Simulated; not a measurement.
# Nudged elastic band run: C2H3OSi, charge +1

The input (input.yaml):

```yaml
crystal:
  periodic: [false, false, false]
  atoms:
    - { symbol: C, position_ang: [-0.647989, 1.055411, -0.355906] }
    - { symbol: Si, position_ang: [0.567376, 0.213825, 0.479303] }
    - { symbol: C, position_ang: [0.338099, -1.623672, 0.027521] }
    - { symbol: O, position_ang: [0.168887, -2.694219, -0.26391] }
    - { symbol: H, position_ang: [-0.755363, 2.134924, -0.28154] }
    - { symbol: H, position_ang: [-1.36788, 0.555361, -0.998033] }
    - { symbol: H, position_ang: [1.69686, 0.358369, 1.392564] }
total_charge: 1
basis:
  gaussian: { orbitals: "6-31G*" }
hamiltonian:
  xc: cam_b3lyp
  dispersion: d4
neb:
  order_check: false
  images: 9
  f_tol: 0.5
  max_iterations: 60
  final_atoms:
    - { symbol: C, position_ang: [-0.64812674, 1.05589851, -0.35558032] }
    - { symbol: Si, position_ang: [0.5677111, 0.21378859, 0.47837536] }
    - { symbol: C, position_ang: [0.3379386, -1.62513493, 0.026453] }
    - { symbol: O, position_ang: [0.17024163, -2.69632374, -0.26365563] }
    - { symbol: H, position_ang: [-1.36785027, 0.55813677, -0.99979167] }
    - { symbol: H, position_ang: [-0.75564801, 2.13533511, -0.27921751] }
    - { symbol: H, position_ang: [1.69572368, 0.3582987, 1.39341577] }
  initial_path:
    images:
      - { positions_ang: [[-0.647989, 1.055411, -0.355906], [0.567376, 0.213825, 0.479303], [0.338099, -1.623672, 0.027521], [0.168887, -2.694219, -0.26391], [-0.755363, 2.134924, -0.28154], [-1.36788, 0.555361, -0.998033], [1.69686, 0.358369, 1.392564]] }
      - { positions_ang: [[-0.65438594, 1.04331357, -0.3542264], [0.56426746, 0.22029144, 0.51635127], [0.36277006, -1.59864655, 0.00926596], [0.19455517, -2.64960705, -0.32962179], [-0.69487734, 2.00101307, -0.4843168], [-1.44001039, 0.64844847, -0.81280467], [1.66767099, 0.33518604, 1.45535142]] }
      - { positions_ang: [[-0.66078288, 1.03121614, -0.35254679], [0.56115893, 0.22675789, 0.55339954], [0.38744111, -1.5736211, -0.00898908], [0.22022333, -2.60499509, -0.39533358], [-0.63439168, 1.86710214, -0.68709359], [-1.51214079, 0.74153594, -0.62757633], [1.63848197, 0.31200307, 1.51813884]] }
      - { positions_ang: [[-0.66717982, 1.01911872, -0.35086719], [0.55805039, 0.23322433, 0.59044782], [0.41211217, -1.54859565, -0.02724413], [0.2458915, -2.56038314, -0.46104537], [-0.57390602, 1.73319121, -0.88987039], [-1.58427118, 0.83462341, -0.442348], [1.60929296, 0.28882011, 1.58092626]] }
      - { positions_ang: [[-0.67357677, 1.00702129, -0.34918759], [0.55494185, 0.23969078, 0.62749609], [0.43678323, -1.5235702, -0.04549917], [0.27155967, -2.51577119, -0.52675715], [-0.51342035, 1.59928029, -1.09264719], [-1.65640158, 0.92771089, -0.25711967], [1.58010395, 0.26563715, 1.64371368]] }
      - { positions_ang: [[-0.67997371, 0.99492386, -0.34750799], [0.55183332, 0.24615722, 0.66454436], [0.46145428, -1.49854474, -0.06375421], [0.29722784, -2.47115924, -0.59246894], [-0.45293469, 1.46536936, -1.29542399], [-1.72853197, 1.02079836, -0.07189133], [1.55091493, 0.24245419, 1.7065011]] }
      - { positions_ang: [[-0.67360431, 1.00711879, -0.34912245], [0.55500887, 0.23968349, 0.62731056], [0.43675115, -1.52386278, -0.04571277], [0.2718306, -2.51619214, -0.52670628], [-0.63591781, 1.28392284, -1.23629752], [-1.53395518, 1.24370571, -0.11335657], [1.57987668, 0.26562309, 1.64388403]] }
      - { positions_ang: [[-0.66723492, 1.01931372, -0.35073692], [0.55818443, 0.23320977, 0.59007676], [0.41204801, -1.54918082, -0.02767132], [0.24643335, -2.56122504, -0.46094362], [-0.81890092, 1.10247632, -1.17717106], [-1.33937839, 1.46661306, -0.1548218], [1.60883843, 0.28879199, 1.58126697]] }
      - { positions_ang: [[-0.66086553, 1.03150865, -0.35235139], [0.56135999, 0.22673604, 0.55284296], [0.38734488, -1.57449886, -0.00962988], [0.22103611, -2.60625794, -0.39518095], [-1.00188404, 0.9210298, -1.1180446], [-1.14480159, 1.68952041, -0.19628704], [1.63780018, 0.31196089, 1.5186499]] }
      - { positions_ang: [[-0.65449613, 1.04370358, -0.35396586], [0.56453554, 0.22026232, 0.51560916], [0.36264174, -1.59981689, 0.00841156], [0.19563887, -2.65129084, -0.32941829], [-1.18486715, 0.73958329, -1.05891814], [-0.9502248, 1.91242776, -0.23775228], [1.66676193, 0.33512979, 1.45603284]] }
      - { positions_ang: [[-0.64812674, 1.05589851, -0.35558032], [0.5677111, 0.21378859, 0.47837536], [0.3379386, -1.62513493, 0.026453], [0.17024163, -2.69632374, -0.26365563], [-1.36785027, 0.55813677, -0.99979167], [-0.75564801, 2.13533511, -0.27921751], [1.69572368, 0.3582987, 1.39341577]] }
```

Command:

```bash
$ dft run input.yaml --threads 1 --pin off --max-ram 2048MiB --backend cpu --events-out ev --progress --plain --runs-dir out
```

Output, in part (warnings, iteration lines, the closing report on the highest movable image, with atoms numbered from 0):

```
NEB end point (image 0): max|allowed force component| = 1.061e-2 eV/Å (the criterion of neb.relax_end_points is 1.000e-1)
NEB end point (image 10): max|allowed force component| = 7.820e-3 eV/Å (the criterion of neb.relax_end_points is 1.000e-1)
NEB iter   1: max|band force component| = 1.839e1 eV/Å  barrier→ = 5.3049 eV  barrier← = 5.3049 eV  Δτ_max = 0.1981 Å  (356 SCF iters)
NEB iter   2: max|band force component| = 2.468e0 eV/Å  barrier→ = 2.0541 eV  barrier← = 2.0541 eV  Δτ_max = 0.1483 Å  (315 SCF iters)
NEB iter   3: max|band force component| = 1.085e0 eV/Å  barrier→ = 1.9625 eV  barrier← = 1.9625 eV  Δτ_max = 0.1905 Å  (310 SCF iters)
NEB iter   4: max|band force component| = 2.006e0 eV/Å  barrier→ = 1.8135 eV  barrier← = 1.8135 eV  Δτ_max = 0.1019 Å  (321 SCF iters)
NEB iter   5: max|band force component| = 5.426e-1 eV/Å  barrier→ = 1.8243 eV  barrier← = 1.8243 eV  Δτ_max = 0.1123 Å  (313 SCF iters)
NEB iter   6: max|band force component| = 7.053e-1 eV/Å  barrier→ = 1.8180 eV  barrier← = 1.8180 eV  CI = image 5  Δτ_max = 0.1978 Å  (303 SCF iters)
NEB iter   7: max|band force component| = 1.090e0 eV/Å  barrier→ = 1.7864 eV  barrier← = 1.7864 eV  CI = image 6  Δτ_max = 0.1004 Å  (314 SCF iters)
NEB iter   8: max|band force component| = 8.381e-1 eV/Å  barrier→ = 1.7226 eV  barrier← = 1.7226 eV  CI = image 5  Δτ_max = 0.1973 Å  (303 SCF iters)
NEB iter   9: max|band force component| = 7.701e-1 eV/Å  barrier→ = 1.8072 eV  barrier← = 1.8072 eV  CI = image 6  Δτ_max = 0.1975 Å  (310 SCF iters)
NEB iter  10: max|band force component| = 9.764e-1 eV/Å  barrier→ = 1.7093 eV  barrier← = 1.7093 eV  CI = image 5  Δτ_max = 0.1890 Å  (308 SCF iters)
NEB iter  11: max|band force component| = 7.873e-1 eV/Å  barrier→ = 1.6358 eV  barrier← = 1.6358 eV  CI = image 6  Δτ_max = 0.1991 Å  (309 SCF iters)
NEB iter  12: max|band force component| = 6.660e-1 eV/Å  barrier→ = 1.7186 eV  barrier← = 1.7186 eV  CI = image 6  Δτ_max = 0.0994 Å  (312 SCF iters)
NEB iter  13: max|band force component| = 7.646e-1 eV/Å  barrier→ = 1.6688 eV  barrier← = 1.6688 eV  CI = image 6  Δτ_max = 0.0996 Å  (298 SCF iters)
NEB iter  14: max|band force component| = 7.817e-1 eV/Å  barrier→ = 1.6498 eV  barrier← = 1.6498 eV  CI = image 6  Δτ_max = 0.1985 Å  (303 SCF iters)
NEB iter  15: max|band force component| = 5.368e-1 eV/Å  barrier→ = 1.6139 eV  barrier← = 1.6139 eV  CI = image 6  Δτ_max = 0.1977 Å  (305 SCF iters)
NEB iter  16: max|band force component| = 3.018e-1 eV/Å  barrier→ = 1.6003 eV  barrier← = 1.6003 eV  CI = image 6  Δτ_max = 0.0000 Å  (563 SCF iters)
Total energy: -12033.39879891 eV, -442.2192493292 hartree
Atom 0 at    -0.730890     1.568583    -0.230792 Å, force    -0.131503    -0.005894     0.076906 eV/Å
Atom 1 at     0.340951     0.410137     0.387210 Å, force     0.186740    -0.186931    -0.000268 eV/Å
Atom 2 at     0.711487    -2.380573    -0.030898 Å, force    -0.057394     0.017861     0.033536 eV/Å
Atom 3 at     0.603733    -3.456104    -0.344446 Å, force     0.038203     0.007799    -0.001253 eV/Å
Atom 4 at    -0.548366     1.988236    -1.220999 Å, force    -0.012726     0.075237    -0.040021 eV/Å
Atom 5 at    -1.788196     1.502560     0.041703 Å, force     0.017660     0.057937    -0.049614 eV/Å
Atom 6 at     1.411272     0.367160     1.398220 Å, force    -0.040979     0.033991    -0.019287 eV/Å
Dipole moment:     0.022510     0.766563     0.214720 e Å
```

It converged. The threshold of 0.5 eV/Å is loose, so the images may lie well off the minimum-energy path. The order of the stationary point at the top wasn't checked. Limits of this set-up: the dipole of an ion depends on the origin.

Final band (atoms are numbered from 1 in the order of the input):

```
image  path coordinate (Å)  energy (eV)  dihedral H6–C1–Si2–C3 (°)
    0                 0.00         0.00                          0
    1                 0.43         0.06                          7
    2                 0.87         0.28                          9
    3                 1.30         0.72                         15
    4                 1.73         1.18                         23
    5                 2.16         1.47                         42
    6                 2.60         1.60                         68
    7                 3.27         1.42                        114
    8                 3.95         0.75                        143
    9                 4.63         0.16                        165
   10                 5.31         0.00                        180
```

Time of the run: 5.6 min on 1 thread of Arm Neoverse V2, on a shared host, peak memory 0.14 GiB.
